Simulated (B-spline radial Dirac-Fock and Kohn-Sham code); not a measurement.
Levels of muonic ²⁵⁷Fm

Nucleus: ²⁵⁷Fm, Fermi distribution (skin thickness 2.3 fm), rms radius 5.8852 fm (empirical formula).

Model: the Dirac equation of a negative muon with reduced mass in the field of a spherical finite nucleus, with the Uehling potential to all orders; nuclear polarisation, deformation, hyperfine structure, self-energy, higher-order vacuum polarisation, relativistic recoil and electron screening are left out. Program: a radial finite-basis atomic code. For strongly deformed nuclei the low levels mix with nuclear rotations, which this model lacks.

```
level  binding (keV)  point nucleus, no QED (keV)  vacuum polarisation (keV)  ⟨r⟩ (fm)
1s1/2          13640                        33400                     83.027       7.7
2s1/2           4985                         8710                     27.305      21.3
2p1/2           6934                         8710                     47.062      13.2
2p3/2           6659                         7281                     43.697      13.8
3s1/2           2508                         3700                     11.253      42.6
3p1/2           3118                         3700                     16.372      32.0
3p3/2           3050                         3274                     15.688      32.8
3d3/2           3270                         3274                     17.970      25.2
3d5/2           3180                         3172                     16.533      26.2
```

Task: By how much does the finite nuclear size lower the 1s binding energy?

Result: By 19850 keV, 59.41 % of the point-nucleus value (point value plus vacuum polarisation less the binding energy). The 1s orbit has ⟨r⟩ = 7.7 fm.

Values without a named source are computed, but for edge energies of neutral atoms, which are taken from tables.
